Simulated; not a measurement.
Values are calculated unless marked as measured or tabulated.
The nuclear charge of neutral rutherfordium is varied continuously with 104 electrons held in [Rn] 5f14 6d2 7s2. Code: a radial shooting solver on a logarithmic mesh with Libxc functionals. Model: scalar-relativistic Kohn-Sham, PBE, spin-unpolarised, spherical densities, finite nucleus; Fermi nuclear charge, rms radius 5.95 fm (estimated from 0.836 A^(1/3) + 0.57 fm). By the Hellmann-Feynman theorem dE/dZ = E(electron-nucleus)/Z, the electronic potential at the nucleus (averaged over a nucleus of fixed radius). The scalar-relativistic energy here is not variational (the density holds large components alone), so the two differ by a part that grows with Z.

| Z | E (hartree) | E(electron-nucleus)/Z (hartree) | HOMO | e(HOMO) (eV) | <r> HOMO (bohr) |
|---|---|---|---|---|---|
| 103.75 | -38216.9415 | -957.201 | 6d | -0.570 | 3.154 |
| 104 | -38460.8891 | -961.569 | 6d | -2.150 | 2.846 |
| 104.25 | -38705.9731 | -965.947 | 6d | -3.998 | 2.647 |
| 104.5 | -38952.1972 | -970.340 | 6d | -6.049 | 2.499 |
| 104.75 | -39199.5653 | -974.748 | 6d | -8.272 | 2.384 |
| 105 | -39448.0819 | -979.173 | 6d | -10.644 | 2.288 |

The central difference of E at Z = 104 is -978.063 hartree, to compare with the third column; the second derivative is -18.2 hartree.

Time and hardware: 6 timed runs behind this took 0.19 to 0.2 s of wall time each (median 0.19 s), on one thread (processor not recorded).
